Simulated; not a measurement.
Initial-state core-level shifts of neutral uranium when its valence configuration changes from [Rn] 5f3 6d1 7s2. All-electron calculation, scalar-relativistic Kohn-Sham, r2SCAN, spin-polarised, spherical densities, finite nucleus; open shells are filled with parallel spins first (spin-orbit coupling, left out, can overturn this in heavy ions); meta-GGA in the generalised Kohn-Sham scheme; Fermi nuclear charge, rms radius 5.8571 fm. Program: a radial shooting solver on a logarithmic mesh with Libxc functionals. Shifts are changes of the shell-averaged eigenvalues in eV (positive: less bound); the change of the density at the nucleus, which sets a Mossbauer isomer shift, is in e/bohr^3, on a base of 6.763e+06.

| valence | 3d | 4p | 5d | 6s | density at nucleus |
|---|---|---|---|---|---|
| 5f2 6d2 7s2 | -4.928 | -4.880 | -4.337 | -2.779 | +121.9 |
| 5f3.5 6d0.5 7s2 | +2.261 | +2.247 | +2.040 | +1.370 | -56.8 |
| 5f2 6d3 7s1 | -3.424 | -3.382 | -2.817 | -1.227 | -29.6 |
| 5f2 6d1 7s2 7p1 | -7.701 | -7.643 | -7.103 | -5.555 | +172.8 |
| 5f3 6d1 7s1 7p1 | -1.116 | -1.116 | -1.110 | -1.114 | -127.2 |
| 5f1 6d3 7s2 | -10.289 | -10.164 | -8.910 | -5.566 | +248.7 |
| 5f4 6d0.5 7s1.5 | +4.656 | +4.635 | +4.301 | +3.136 | -173.1 |
| 5f3 7s2 7p1 | -2.469 | -2.464 | -2.501 | -2.584 | +40.6 |
| 5f1 6d1 7s2 7p2 | -16.213 | -16.048 | -14.727 | -11.258 | +372.2 |

Run times: 10 timed runs behind this took 0.26 to 0.33 s of wall time each (median 0.28 s), on one thread of Arm Neoverse V2. The hosts were shared, so the times are rough.
